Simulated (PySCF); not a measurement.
C₃H₉AuIP (singlet state).
Bonds: C1–P2, P2–C3, P2–C4, P2–Au5, Au5–I6. Hydrogens: H7, H8, H9 on C1; H10, H11, H12 on C3; H13, H14, H15 on C4.

Computed, not measured: PBE0-D3(BJ)/def2-SVP geometry optimisation, gas phase, def2 core potentials past Kr in PySCF.

How far are the bound atoms from Au5?

2 atoms: P2 2.279 Å, I6 2.586 Å. The nearest atom not counted as bound is C1, at 3.45 Å (others tie with it).

What is the shape at Au5?

Linear: angle 179.4°.

What are the other bond lengths?

C1–P2, P2–C3, P2–C4 1.824 Å; C1–H7 and 8 like bonds 1.100 Å.

Give some angles away from the centre.

C1–P2–C3 104.2°, C1–P2–Au5 114.2°, C3–P2–Au5 114.5°.

What are the rotational constants (commonest isotopes, rigid rotor)?

A = 3570, B = 343.6, C = 343.6 MHz: a prolate symmetric top.

Point group: C3v (every atom within 0.08 Å of its image). Charge 0, singlet. PBE0-D3(BJ)/def2-SVP frequencies: not computed here.

Timing: the PBE0-D3(BJ)/def2-SVP geometry optimisation behind this (15 atoms in its input) took 2.7 min of wall time on one thread of Arm Neoverse V1, with a peak memory of 0.74 GiB. The host was shared with other jobs.
